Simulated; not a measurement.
Born–Oppenheimer molecular dynamics of ClH₇O₂SiSn (12 atoms, charge 0, multiplicity 1). It starts at the highest image of a converged band. Of that band: A structure lower than the last end lies on the path between it and the top, so the climb from that side starts below the end, which may itself be a saddle point or a shallow side well. Neighbouring images differ by up to 1.5 eV, so the band resolves the path poorly. A vibrational analysis at the climbing image gives one clearly imaginary mode, 1213i cm⁻¹: a first-order saddle point.

These are results of RKS BHLYP-D4/def2-SVP, not measurements.

```yaml
ensemble: NVE (velocity Verlet)
time_step: 0.5 fs
steps_asked: 200
starting_velocities_drawn_for: 100 K
seed: 10606
```

First frame:

```xyz
12
Properties=species:S:1:pos:R:3
Sn -0.001 0.231 -0.201
Cl -1.240 0.449 2.315
O 1.579 0.309 -1.382
H 2.101 -0.493 -1.355
H -1.306 0.952 -0.984
O 0.068 -1.662 0.272
H -0.438 -1.829 1.069
Si 1.628 2.042 1.215
H 2.822 1.202 1.417
H 1.747 2.933 0.045
H 1.317 2.831 2.426
H 0.108 1.141 1.603
```

Problem. What does the run give?

Solution. The run went to its last step.

| Item | Value |
| --- | --- |
| steps done | 200 |
| time covered | 100 fs |
| mean temperature over the second half | 1291 K |
| spread of the potential energy over the second half | 15.2 meV per atom |
| mean potential energy of the second half above the start | -128.3 meV per atom |

The conserved energy stayed within 0.084 meV per atom of its start (net change 0.0098 meV per atom), so the integration is sound. The kinetic energy rose, since the run started high on the potential surface and went downhill. It ends in pieces (ClH3O2Sn + H4Si), so much of that is their flight and rotation, not heat. A run of 0.1 ps of so small a system gives no equilibrium averages. The orbitals stay closed-shell, which can raise the energy where a bond breaks towards radicals; this wasn't checked here.

Problem. What happens to the structure?

Solution. Between its relaxed ends the band would form Sn1–Si8, Cl2–H12 and break Sn1–Cl2, Si8–H12. These pairs go: Sn1–Si8 2.82 → 4.48 Å, Cl2–H12 1.67 → 4.59 Å, Sn1–Cl2 2.81 → 2.23 Å, Si8–H12 1.81 → 1.59 Å. In the last frame they stand as before the step (other bonds may differ from the relaxed reactants and products). Also parted: Sn1–H12 2.02 → 4.35 Å. It ends as ClH3O2Sn + H4Si. Pairs count as bonded within 1.25 times the sum of covalent radii (0.12 Å more for H–H). This is one draw of velocities; another would differ in detail.

Problem. How do temperature and energy run in time?

Solution. 
| time (fs) | T (K) | potential energy less start (eV) | conserved less start (meV/atom) |
| --- | --- | --- | --- |
| 0 | 100 | 0.000 | 0.00 |
| 8 | 51 | 0.064 | 0.01 |
| 16 | 148 | -0.062 | 0.00 |
| 24 | 281 | -0.235 | -0.06 |
| 32 | 388 | -0.373 | 0.02 |
| 40 | 534 | -0.560 | 0.04 |
| 48 | 853 | -0.973 | 0.04 |
| 56 | 1086 | -1.274 | 0.01 |
| 64 | 1370 | -1.643 | -0.05 |
| 72 | 1453 | -1.750 | -0.02 |
| 80 | 1367 | -1.639 | -0.07 |
| 88 | 1227 | -1.457 | -0.05 |
| 96 | 1438 | -1.730 | -0.04 |

The run took 8.4 min on 4 threads of Arm Neoverse V2, with other jobs on the host, peak memory 0.34 GiB.
